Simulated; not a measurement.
The numbers below are computed, except where a source is named.
Li+, configuration 1s1 2p1 (not the ground configuration). Level of theory: scalar-relativistic Kohn-Sham, XLYP, spin-polarised, spherical densities, finite nucleus; open shells are filled with parallel spins first; Fermi nuclear charge, rms radius 2.444 fm (a radial shooting solver on a logarithmic mesh with Libxc functionals).

Radial electron density D(r) = 4 pi r^2 rho(r):

r (bohr)  D(r) (e/bohr)
0.0408           0.1413
0.04491          0.1669
0.04983          0.1994
0.05485          0.2344
0.06086          0.2781
0.067            0.3246
0.07375          0.3775
0.08183          0.4424
0.09007          0.5098
0.09915          0.5844
0.11             0.6734
0.1211           0.7627
0.1333           0.8580
0.1479           0.9667
0.1628            1.070
0.1792            1.174
0.1989            1.283
0.2189            1.377
0.241             1.461
0.2674            1.535
0.2943            1.583
0.324             1.608
0.3595            1.604
0.3957            1.571
0.4391            1.503
0.4833            1.412
0.532             1.299
0.5903            1.158
0.6498            1.020
0.7153           0.8828
0.7936           0.7450
0.8736           0.6352
0.9616           0.5472
1.067            0.4786
1.175            0.4389
1.293            0.4183
1.435            0.4110
1.579            0.4112
1.738            0.4112
1.929            0.4042
2.123            0.3872
2.337            0.3584
2.593            0.3148
2.854            0.2661
3.167            0.2094
3.486            0.1584
3.838            0.1127
4.258           0.07245
4.687           0.04481
5.16            0.02572
5.725           0.01282
6.302          0.006073
6.937          0.002563
7.697         0.0008762
8.473         0.0002844

D(r) has 2 maxima, at r = 0.337, 1.67 bohr, and minima at 1.48 bohr, inside which lie 1.22 electrons.

The run behind this took 0.15 s of wall time on one thread (processor not recorded).
